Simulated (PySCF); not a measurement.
Precursor series W Cl-NH2. All species are isolated molecules in the gas phase. One relaxed conformer stands for each flexible species; it need not be the lowest.

Level of theory: PySCF with PBE-D3(BJ)/def2-TZVP // r2SCAN-D4/def2-SVP. 

```
species                                     LUMO (eV)  HOMO–LUMO gap (eV)  coordination number
------------------------------------------  ---------  ------------------  -------------------
0 of 6 Cl replaced by NH2                       -5.71                   ?                    6
2 of 6 Cl replaced by NH2 ([W(Cl)4(NH2)2])      -4.95                1.97                    6
3 of 6 Cl replaced by NH2 ([W(Cl)3(NH2)3])      -3.94                   ?                    6
4 of 6 Cl replaced by NH2 ([W(Cl)2(NH2)4])      -3.26                2.77                    ?
```

Problem. Some entries are withheld; supply them.

Solution. 
- 0 of 6 Cl replaced by NH2, HOMO–LUMO gap (eV): 2.13
- 3 of 6 Cl replaced by NH2 ([W(Cl)3(NH2)3]), HOMO–LUMO gap (eV): 2.74
- 4 of 6 Cl replaced by NH2 ([W(Cl)2(NH2)4]), coordination number: 6
